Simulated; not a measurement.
Spin polarisation of the 5f12 shell in neutral fermium. Start: [Rn] 5f(up 6, down 6) 7s2; electrons of 5f are moved from spin down to spin up, other shells keep equal spins. Calculated with a radial shooting solver on a logarithmic mesh with Libxc functionals: scalar-relativistic Kohn-Sham, BLYP, spin-polarised, spherical densities, point nucleus.

moment (Bohr magnetons)  E - E(0) (eV)  e(5f up) (eV)  e(5f down) (eV)  7s down minus up (eV)
0                                0.000         -4.722           -4.722                  0.000
0.5                             -0.035         -4.860           -4.580                  0.018
1                               -0.140         -4.995           -4.435                  0.037
1.5                             -0.315         -5.124           -4.285                  0.055
2                               -0.560         -5.250           -4.132                  0.073

At moment 2 the spin-polarisation energy is -0.560 eV and the 5f exchange splitting 1.119 eV, that is 0.559 eV per Bohr magneton; E = -I m^2/4 would give I = 0.560 eV.

Cost: 5 timed runs behind this took 0.46 to 0.47 s of wall time each (median 0.46 s), on one thread (processor not recorded).
